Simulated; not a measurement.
```yaml
crystal:
  periodic: [false, false, false]
  atoms:
    - {symbol: Br, position_ang: [-1.422409, -2.513521, 0.802498]}
    - {symbol: B, position_ang: [-0.414544, -0.750778, 0.230935]}
    - {symbol: C, position_ang: [0.942716, 0.131334, -0.014537]}
    - {symbol: C, position_ang: [-0.384235, 0.794035, -0.310508]}
    - {symbol: H, position_ang: [2.121833, 0.404997, -0.054649]}
    - {symbol: H, position_ang: [-0.796209, 1.862251, -0.705483]}
basis:
  gaussian: {orbitals: cc-pVTZ-DK}
magnetization: {spin_polarized: true, initial_magnetization: 2}
hamiltonian: {xc: {name: PBE0-DH}}
scf: {lower_state_search: off}
output: {forces: true}
```

```sh
$ dft run in.yaml --threads 2 --pin off --events-out ev --progress --plain --max-ram 4352MiB
```

It prints (some lines left out):

```
Functional definition: PBE0-DH
971 factors; integrals over basis functions are off by at most 9.6e-4 eV
mean field evaluation 1: about -73672.0117 eV, gradient 3.5e1 eV
mean field evaluation 2: about -73672.1361 eV, gradient 3.5e1 eV
mean field evaluation 4: about -73679.1646 eV, gradient 9.0e0 eV
mean field evaluation 8: about -73680.4637 eV, gradient 9.8e-1 eV
mean field evaluation 16: about -73680.4976 eV, gradient 1.2e-2 eV
mean field evaluation 32: about -73681.1202 eV, gradient 7.2e-4 eV
mean field -73681.12015119 eV, -2707.7312226992 hartree, gradient 2.8e-6 eV, S^2 2.017854; 0 other end points of the search recorded, 0 dependent functions left out
12 core orbitals not correlated: weight in the atoms' cores, before any rotation towards them, 1.000 or more for the frozen orbitals, at most 0.000 for the correlated occupied ones
reference -73681.12016817 eV, -2707.7312233233 hartree; 16, 14 occupied and 133, 135 virtual orbitals, 971 factors
second order -19.61120638 eV of doubles, -0.00000000 eV of singles
Total energy: -73683.57156897 eV, -2707.8213106410 hartree
Relativity: scalar
Atom 0 at    -1.422409    -2.513521     0.802498 Å, force     1.618370     2.830443    -0.917762 eV/Å
Atom 1 at    -0.414544    -0.750778     0.230935 Å, force     0.730423     1.277758    -0.414287 eV/Å
Atom 2 at     0.942716     0.131334    -0.014537 Å, force     2.947819    -1.525592     0.676276 eV/Å
Atom 3 at    -0.384235     0.794035    -0.310508 Å, force    -2.995795     1.442179    -0.649232 eV/Å
Atom 4 at     2.121833     0.404997    -0.054649 Å, force    -3.418661    -0.879751     0.146633 eV/Å
Atom 5 at    -0.796209     1.862251    -0.705483 Å, force     1.117844    -3.145037     1.158372 eV/Å
Dipole moment:     0.132766     0.232228    -0.075298 e Å
Checks for a lower state left out: starts, cluster_reference, orbital_swaps, neighbouring_geometries, increment
```

Run time 24 s (2 threads of an Arm Neoverse V1 on a shared host); peak host memory 0.84 GiB.
